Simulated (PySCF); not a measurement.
**How methods differ on the ionisation energy of Rn(52+)**

Rn(52+) [Ar] 3d10 4s2 4p4 [4p1/2^2 4p3/2^2, M_J = 2] → Rn(53+) [Ar] 3d10 4s2 4p3 [4p1/2^2 4p3/2^1, M_J = 3/2], as a difference of total energies. Calculation: PySCF 2.14, in an even-tempered Gaussian basis (16 s from 8 bohr⁻², ratio 2.8; 14 p from 10 bohr⁻², ratio 2.8; 8 d from 18 bohr⁻², ratio 2.8; 4 f from 46 bohr⁻², ratio 3); the two-component X2C-1e Hamiltonian. Correlated levels: [Ne] frozen; the 78 highest virtual spinors dropped. "Screened" scales the spin-orbit matrix elements by Boettger's factors to mimic the two-electron term; Breit and QED terms are absent.

| method | ionisation energy (eV) |
| --- | --- |
| GHF (spin-free) | 3122.7 |
| GMP2 (spin-free) | 3124.1 |
| GHF (screened spin-orbit) | 3072.7 |
| GMP2 (screened spin-orbit) | 3073.6 |

Breit and QED terms and the two-electron picture change are absent.

The spin-free rows relax to the high-spin LS determinant and lack the spin-orbit shift.

The labels give the starting determinants; with spin-orbit coupling the two ends relaxed to ⟨J²⟩ = 6.00, ⟨L²⟩ = 3.38, ⟨S²⟩ = 1.48 and ⟨J²⟩ = 3.75, ⟨L²⟩ = 2.68, ⟨S²⟩ = 1.56.

For comparison: 3082 ± 4 eV (theoretical estimate listed by NIST; NIST Atomic Spectra Database, ionization energies).
